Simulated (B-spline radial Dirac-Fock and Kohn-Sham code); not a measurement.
Ionisation of each subshell: Rn⁵³⁺

System: the Rn⁵³⁺ ion, [Ar] 3d10 4s2 4p3; nuclear rms radius 5.6915 fm (A = 222).

Model: multi-electron Dirac-Fock with separately optimised hole states, Breit and Lamb-shift corrections added in first order. Program: a radial finite-basis atomic code. Electron correlation is not included. Energies are counted from the vacuum level. Subshells whose hole state is unreliable or did not converge are left out.

All terms are in eV, carry their sign (relaxation lowers the binding energy) and add up to the binding energy; ⟨r⟩ is the mean radius of the orbital in the initial state.

```
subshell  −ε (Koopmans)  relaxation    Breit  self-energy  vacuum polarisation  binding energy  ⟨r⟩ (bohr)
       K       102036.3      -59.61  -381.21      -261.18                59.33        101393.6       0.015
      L1        21118.0      -22.65   -46.77       -40.99                 8.87         21016.5       0.062
      L3        17643.0      -23.11   -43.18        -3.62                -0.28         17572.8       0.060
      M1         7319.6       -4.54   -10.18        -9.94                 2.12          7297.0       0.160
      M3         6347.6       -4.34    -9.05        -1.00                -0.09          6333.1       0.166
      M4         5858.7       -6.00    -7.72         0.64                -0.10          5845.5       0.144
      M5         5720.9       -5.51    -5.31         0.28                -0.09          5710.2       0.148
      N1         3506.5       -0.51    -3.41        -3.29                 0.70          3500.0       0.319
    N2,3         3226.7       -0.50    -3.73        -0.32                 0.00          3222.1       0.337
```

For the deepest level, K (1s), the Breit terms make up -0.376 % of the binding energy, QED -0.199 % and orbital relaxation -0.059 %.

Spin-orbit splittings: 3d 135.3 eV.

Going to the tabulated ground configuration of the next ion removes an electron from N2,3 (4p), computed at 3222.1 eV. NIST lists 3149 ± 5 eV as the ionisation energy of this species (theoretical), -73.13 eV from the computed value. Where a p, d or f shell is open in either ion the computed value averages over both j values and all terms, while the table refers to the lowest levels; that difference holds spin-orbit splitting (largest in heavy or highly charged ions), term energies where several electrons share open shells, and correlation, and it can reach 10 % or more.
